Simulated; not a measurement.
Task: These are the eigenvalues of the occupied orbitals of an atom or ion with whole-number occupations (hartree). Calculated with a radial shooting solver on a logarithmic mesh with Libxc functionals: scalar-relativistic Kohn-Sham, LDA (Slater exchange, Perdew-Zunger correlation), spin-unpolarised, spherical densities, finite nucleus; Fermi nuclear charge, rms radius of each element as measured or else 0.836 A^(1/3) + 0.57 fm.

1s: -3929.635
2s: -726.2164
2p: -610.6233
3s: -181.6621
3p: -149.2734
3d: -119.5845
4s: -45.67360
4p: -35.07160
4d: -23.87737
4f: -11.82411
5s: -10.40366
5p: -7.19202
5d: -3.70700
6s: -2.27269
6p: -1.51060
5f: -0.75556

Which element is it, and in what charge state? The configuration may be excited.

Result: Z = 89, actinium, charge +3: Ac3+ in [Hg] 6p5 5f1. The list shows which subshells hold electrons but not how many an open one holds; the 1s level, -3929.6 hartree, gives Z - s = 88.7 by -(Z - s)^2/2, which with screening and relativity narrows Z to a few neighbours, and the depths of the outer levels then fix element, charge and occupations together.

The calculation behind this took 0.14 s on one thread (processor not recorded).
